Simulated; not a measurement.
Consider the ligand exchange at the Si–C bond: `BC[SiH2]Cl` + `[NH2][GeH3]` → `Cl[SiH2][NH][GeH3]` + `BC`.

Gas-phase electronic energies from the program, PBE0-D4/def2-TZVP geometries. CCSD(T)/CBS is the MP2 limit (def2-TZVPP, def2-QZVPP) plus CCSD(T) − MP2 in def2-TZVPP, frozen cores. This one scheme is used for every species. DFT in def2-TZVPP. B3LYP here is the variant with VWN-RPA as its local correlation; programs differ in this. For Ge outer-core shells are correlated without core-valence functions, which leaves a few kJ/mol of doubt a bond. Scalar relativity is left out up to krypton. One conformer a species, not always the lowest.

`BC[SiH2]Cl`:

```xyz
10

B     0.131   -0.969   -1.281
C     0.696   -0.344    0.006
Si   -0.572    0.818    0.755
Cl    0.217    1.638    2.471
H     0.271   -0.423   -2.337
H    -0.507   -1.981   -1.239
H     1.573    0.292   -0.155
H     0.893   -1.068    0.804
H    -1.810    0.101    1.137
H    -0.892    1.937   -0.161
```

`[NH2][GeH3]`:

```xyz
7

N     0.786    0.854    0.057
Ge   -0.324   -0.614   -0.042
H     0.680    1.496   -0.717
H     0.686    1.379    0.915
H    -0.001   -1.499    1.171
H    -1.835   -0.279   -0.026
H     0.007   -1.336   -1.357
```

`Cl[SiH2][NH][GeH3]`:

Z-matrix (Å, degrees):
```
Si
N 1 1.700
Cl 1 2.071 2 113.9
H 1 1.480 2 109.8 3 118.4
H 1 1.479 2 108.8 3 -117.5
Ge 2 1.848 1 126.2 3 77.6
H 2 1.010 1 116.5 3 -82.3
H 6 1.537 2 108.4 1 140.5
H 6 1.533 2 105.9 1 21.0
H 6 1.539 2 110.9 1 -99.2
```

`BC`:

```xyz
7

B    -0.774   -0.353   -0.221
C     0.550    0.331    0.196
H    -1.345   -1.097    0.525
H    -1.222   -0.206   -1.323
H     0.682    0.473    1.271
H     1.321   -0.400   -0.106
H     0.788    1.251   -0.341
```

| level | ΔE (kcal/mol) |
| --- | --- |
| B97M-V | -13.7 |
| B3LYP-D4 | -14.7 |
| B2PLYP | -14.4 |
| PBE | -11.7 |
| BLYP | -13.5 |
| B3LYP | -14.0 |
| BHLYP | -15.1 |
| CCSD(T)/def2-TZVPP | -14.0 |

(1) What does CCSD(T)/CBS give? (Best estimate.)

(2) What do rigid-rotor, harmonic-oscillator terms from PBE0-D4/def2-TZVP frequencies (298.15 K, 1 bar) make of the CCSD(T)/CBS value? (Estimate.)

Largest T1 diagnostic among the species: 0.011.

Answers

(1) The calculation gave: -14.1 kcal/mol. The listed levels differ from it by 0.4, -0.6, -0.3, 2.4, 0.6, 0.1, -1.0, 0.1 kcal/mol.

(2) The program gave: ΔZPE = -0.6 kcal/mol, ΔH = -14.5 kcal/mol, ΔS = 4 J/(mol·K), ΔG = -14.8 kcal/mol. Modes under 50 cm⁻¹ make the entropy rough.

Leaving LDA and LC-ωPBE aside and taking each functional with its dispersion term where it has one, the values, not all of them listed here, spread over 3.8 kcal/mol, from BHLYP-D4 to PBE-D4. From BLYP to BHLYP (50 % exact exchange), in def2-TZVPP and without D4, ΔE moves by −1.7 kcal/mol.

CCSD(T)/CBS has its own doubt, a few kJ/mol and more with outer-core shells, so smaller differences from it don't rank the levels.

Wall times of runs on species here (7 to 10 atoms): PBE-D4/def2-TZVPP single point (4 runs), 1.2 to 3.8 s each; BHLYP-D4/def2-TZVPP single point (4 runs), 1.4 to 4.6 s each; B3LYP-D4/def2-TZVPP single point (4 runs), 1.9 to 7.5 s each; B97M-V/def2-TZVPP single point (4 runs), 3.1 to 16 s each; MP2/def2-QZVPP single point (3 runs), 9 to 28 s each; PBE0-D4/def2-TZVP vibrational analysis (4 runs), 38 s to 2.9 min each. They ran on 2 to 4 threads of Arm Neoverse V1 (where recorded). Some hosts were shared with other jobs. The program was a development build.
